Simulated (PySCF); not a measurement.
Isomers of C5H9ClO2, from PBE0-D3(BJ)/def2-SVP geometry optimisation, gas phase in PySCF. One conformer each, no zero-point energy, no frequencies.

Problem. Which is lowest in electronic energy at this level?
A. `[CH3:1][C:2](=[O:3])[O:4][C@H:5]([CH3:6])[CH2:7][Cl:8]` with C1–C2–O4–C5 -178°, C2–O4–C5–C6 -162°, O4–C5–C7–Cl8 58°: A = 2404, B = 1100, C = 965.3 MHz, dipole 1.52 D
B. `[CH3:1][C:2](=[O:3])[O:4][CH2:5][CH2:6][CH2:7][Cl:8]` with C1–C2–O4–C5 180°, C2–O4–C5–C6 81°, O4–C5–C6–C7 178°, C5–C6–C7–Cl8 -63° (3-chloropropyl acetate): A = 5490, B = 622.9, C = 589.6 MHz, dipole 1.32 D
C. `[Cl:1][CH2:2][C@@H:3]1[CH2:4][CH2:5][O:6][CH2:7][O:8]1` with Cl1–C2–C3–C4 -65°, C2–C3–C4–C5 -171°, C3–C4–C5–O6 53°, C4–C5–O6–C7 -57°, C5–O6–C7–O8 61°: A = 4250, B = 925.2, C = 798.3 MHz, dipole 0.83 D
D. `[CH3:1][C:2]([CH3:3])([CH2:4][Cl:5])[C:6](=[O:7])[OH:8]` with C1–C2–C4–Cl5 -62°, C1–C2–C6–O7 -119°, C2–C6–O8–H 180°: A = 3113, B = 1041, C = 942.3 MHz, dipole 2.20 D
E. `[CH3:1][O:2][C:3](=[O:4])[CH2:5][CH2:6][CH2:7][Cl:8]` with C1–O2–C3–O4 1°, O2–C3–C5–C6 -179°, C3–C5–C6–C7 -68°, C5–C6–C7–Cl8 -62° (methyl 4-chlorobutyrate): A = 3497, B = 771.8, C = 738.2 MHz, dipole 1.95 D

Solution. D. That is 3-chloropivalic acid, `CC(C)(CCl)C(=O)O`, 6.7 kcal/mol below the next.

```json
{"SMILES": "CC(C)(CCl)C(=O)O", "mapped SMILES": "[CH3:1][C:2]([CH3:3])([CH2:4][Cl:5])[C:6](=[O:7])[OH:8]", "E (Eh)": "-805.70147", "relative (kcal/mol)": "0.0", "relative (kJ/mol)": "0.0", "dipole (D)": "2.20"}
{"SMILES": "CC(=O)O[C@H](C)CCl", "mapped SMILES": "[CH3:1][C:2](=[O:3])[O:4][C@H:5]([CH3:6])[CH2:7][Cl:8]", "E (Eh)": "-805.69086", "relative (kcal/mol)": "6.7", "relative (kJ/mol)": "27.9", "dipole (D)": "1.52"}
{"SMILES": "CC(=O)OCCCCl", "mapped SMILES": "[CH3:1][C:2](=[O:3])[O:4][CH2:5][CH2:6][CH2:7][Cl:8]", "E (Eh)": "-805.68694", "relative (kcal/mol)": "9.1", "relative (kJ/mol)": "38.1", "dipole (D)": "1.32"}
{"SMILES": "COC(=O)CCCCl", "mapped SMILES": "[CH3:1][O:2][C:3](=[O:4])[CH2:5][CH2:6][CH2:7][Cl:8]", "E (Eh)": "-805.68575", "relative (kcal/mol)": "9.9", "relative (kJ/mol)": "41.3", "dipole (D)": "1.95"}
{"SMILES": "ClC[C@@H]1CCOCO1", "mapped SMILES": "[Cl:1][CH2:2][C@@H:3]1[CH2:4][CH2:5][O:6][CH2:7][O:8]1", "E (Eh)": "-805.65751", "relative (kcal/mol)": "27.6", "relative (kJ/mol)": "115.4", "dipole (D)": "0.83"}
```

As drawn, the lowest has a C=O bond, an O–H bond and a C(=O)–O unit, which the highest lacks.

Run times: 5 timed runs behind this (PBE0-D3(BJ)/def2-SVP geometry optimisation; inputs of 17 atoms) needed 47 s to 2.5 min of wall time each (median 65 s), on one thread of Arm Neoverse V1 or Arm Neoverse V2 (where recorded). Some hosts were shared with other jobs, which can slow a run.
